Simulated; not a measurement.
CaCl, charge +1, triplet, geometry from GFN2-xTB of the parent state (such geometries of metal compounds can be far from the true shape) (a state made from the parent by changing its charge; the spin is typed, not shown lowest); the program with SVWN5/def2-SV(P).

The input:
Input:
```yaml
crystal:
  periodic: [false, false, false]
  atoms:
    - {symbol: Ca, position_ang: [-0.00000000, -0.00000000, -1.08674836]}
    - {symbol: Cl, position_ang: [0.00000000, 0.00000000, 1.27852748]}
basis:
  gaussian:
    orbitals: def2-SV_P_.json
hamiltonian:
  xc: {name: SVWN5}
total_charge: 1
magnetization: {spin_polarized: true, initial_magnetization: 2}
```
The basis file holds def2-SV(P) in the JSON format of the Basis Set Exchange.

Task: Write the output that the program gives for this input, abridged.

Result: 
```
Functional definition: SVWN5
479 factors; their error is unknown
mean field evaluation 1: about -30852.3453 eV, gradient 2.1e1 eV
mean field evaluation 2: about -30851.9258 eV, gradient 2.3e1 eV
mean field evaluation 4: about -30854.6399 eV, gradient 4.2e0 eV
mean field evaluation 8: about -30854.7225 eV, gradient 2.3e0 eV
mean field evaluation 16: about -30854.7418 eV, gradient 1.9e-5 eV
mean field evaluation 32: about -30854.2127 eV, gradient 1.2e-1 eV
mean field evaluation 64: about -30854.2127 eV, gradient 1.2e-1 eV
mean field evaluation 96: about -30853.4145 eV, gradient 1.1e0 eV
mean field evaluation 128: about -30854.7418 eV, gradient 1.9e-5 eV
mean field -30854.74180287 eV, -1133.8908471602 hartree, gradient 1.9e-5 eV, S^2 2.000855; 13 other end points of the search recorded, 0 dependent functions left out
reference -30854.74184437 eV, -1133.8908486854 hartree; 19, 17 occupied and 23, 25 virtual orbitals, 479 factors
Total energy: -30854.74184437 eV, -1133.8908486854 hartree
```
